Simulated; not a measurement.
The numbers below are computed, except where a source is named.
Ba50+, configuration [He] 2s2 2p2 (the NIST ground configuration). Level of theory: Dirac Kohn-Sham, PBE, spin-unpolarised, spherical densities, point nucleus; open shells fill j = l - 1/2 first (a radial shooting solver on a logarithmic mesh with Libxc functionals).

Normalised radial functions P(r) = r R(r) (large component), r in bohr:

r          2p1/2   2p3/2
0.001585  0.0367  0.0123
0.002114  0.0534  0.0214
0.002797  0.0782  0.0363
0.003731  0.1172  0.0621
0.004976  0.1776  0.1055
0.006584  0.2676  0.1746
0.008781  0.4081  0.2887
0.01171   0.6181  0.4678
0.0155    0.9116  0.7294
0.02067   1.3242  1.1123
0.02735   1.8327  1.6039
0.03648   2.4211  2.2001
0.04865   2.9590  2.7840
0.06437   3.2512  3.1603
0.08585   3.1153  3.1326
0.1145    2.4703  2.5749
0.1515    1.5485  1.6780
0.2021    0.6888  0.7815
0.2674    0.2045  0.2448
0.3566    0.0327  0.0418

2p1/2: eigenvalue -9631.9 eV, 0 radial nodes, <r> = 0.0873 bohr, 90 % of the charge inside 0.142 bohr. 2p3/2 (empty): eigenvalue -9204.4 eV, 0 radial nodes, <r> = 0.0927 bohr, 90 % of the charge inside 0.149 bohr.

The calculation behind this took 0.06 s (wall time) on one thread of Arm Neoverse N1. The host was shared with other jobs.
